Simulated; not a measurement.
The aim was a calculation of AlO, doublet, geometry from GFN2-xTB (such geometries of metal compounds can be far from the true shape) with CAM-B3LYP/6-31G*.

The program was given this input:
Input:
```yaml
crystal:
  periodic: [false, false, false]
  atoms:
    - {symbol: Al, position_ang: [-0.00000000, -0.00000000, -0.59815116]}
    - {symbol: O, position_ang: [0.00000000, 0.00000000, 0.97199563]}
basis:
  gaussian:
    orbitals: 6-31G*
hamiltonian:
  xc: cam_b3lpy
magnetization: {spin_polarized: true, initial_magnetization: 1}
```

What the program printed (banner, timings and long lists left out):

```
Error: YAML parse error: error: line 10 column 7: hamiltonian.xc: unknown variant `cam_b3lpy`, expected one of `lda`, `lda-pw`, `pw92`, `pbe`, `pbesol`, `rpbe`, `revpbe`, `blyp`, `pbe0`, `revpbe0`, `b3lyp`, `b3lyp5`, `hse06`, `wpbeh`, `hiss`, `lc_wpbe`, `cam_b3lyp`, `hf`, `r2scan`, `r2scanh`, `r2scan0`, `r2scan50`
  --> <input>:10:7
   |
 8 |     orbitals: 6-31G*
 9 | hamiltonian:
10 |   xc: cam_b3lpy
   |       ^ hamiltonian.xc: unknown variant `cam_b3lpy`, expected one of `lda`, `lda-pw`, `pw92`, `pbe`, `pbesol`, `rpbe`, `revpbe`, `blyp`, `pbe0`, `revpbe0`, `b3lyp`, `b3lyp5`, `hse06`, `wpbeh`, `hiss`, `lc_wpbe`, `cam_b3lyp`, `hf`, `r2scan`, `r2scanh`, `r2scan0`, `r2scan50`
11 | magnetization: {spin_polarized: true, initial_magnetization: 1}
   |
```

Task: What went wrong, and how is it mended?

Result: The functional is misspelt as cam_b3lpy. The program stops before any SCF cycle: `Error: YAML parse error: error: line 10 column 7: hamiltonian.xc: unknown variant 'cam_b3lpy', expected one of 'lda', 'lda-pw', 'pw92', 'pbe', 'pbesol', 'rpbe', 'revpbe', 'blyp', 'pbe0', 'revpbe0', 'b3lyp', 'b3lyp5', 'hse06', 'wpbeh', 'hiss', 'lc_wpbe', 'cam_b`. Mend: type cam_b3lyp.
Input:
```diff
 hamiltonian:
-  xc: cam_b3lpy
+  xc: cam_b3lyp
 magnetization: {spin_polarized: true, initial_magnetization: 1}
```
The mended run converges to -317.56305 Eh.
